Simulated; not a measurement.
```yaml
crystal:
  periodic: [false, false, false]
  atoms:
    - {symbol: Zr, position_ang: [-0.346515, 1.799371, 0.315734]}
    - {symbol: Zr, position_ang: [-0.737933, -0.313173, -1.113159]}
    - {symbol: C, position_ang: [0.532278, -0.081972, 0.602495]}
    - {symbol: C, position_ang: [0.590817, -1.304729, 0.180914]}
basis:
  gaussian: {orbitals: def2-SVP}
total_charge: -1
magnetization: {spin_polarized: true, initial_magnetization: 1}
hamiltonian: {xc: {name: wPBEh}}
```

```sh
$ dft run in.yaml --threads 4 --pin off --events-out ev --progress --plain --max-ram 3916MiB
```

Output, abridged:

```
Functional definition: wPBEh
950 factors; integrals over basis functions are off by at most 1.1e-3 eV
87 factors; integrals over basis functions are off by at most 1.3e-5 eV
mean field evaluation 1: about -4617.6393 eV, gradient 3.2e1 eV
mean field evaluation 2: about -4480.6822 eV, gradient 1.2e2 eV
mean field evaluation 4: about -4599.0513 eV, gradient 6.3e1 eV
mean field evaluation 8: about -4624.4044 eV, gradient 1.9e0 eV
mean field evaluation 16: about -4624.6324 eV, gradient 2.3e-1 eV
mean field evaluation 32: about -4624.6590 eV, gradient 2.9e-2 eV
mean field evaluation 64: about -4624.5506 eV, gradient 2.4e0 eV
mean field evaluation 96: about -4624.5751 eV, gradient 5.7e-1 eV
mean field evaluation 128: about -4624.5047 eV, gradient 7.2e-1 eV
mean field -4624.65919214 eV, -169.9530906045 hartree, gradient 7.3e-6 eV, S^2 1.075347; 10 other end points of the search recorded, 0 dependent functions left out
reference -4624.65922818 eV, -169.9530919289 hartree; 19, 18 occupied and 71, 72 virtual orbitals, 950 factors
Total energy: -4624.65922818 eV, -169.9530919289 hartree
```

Run time 26 s (4 threads of Arm Neoverse V1 on a shared host).

In the def2 sets Zr takes a core potential; there is no spin–orbit coupling. The highest occupied level of an anion often lies above zero with these methods, and sets without diffuse functions describe the outer electron poorly. The charge -1 doublet is spin-contaminated (final ⟨S²⟩ up to 1.08, 0.75 for a pure state).
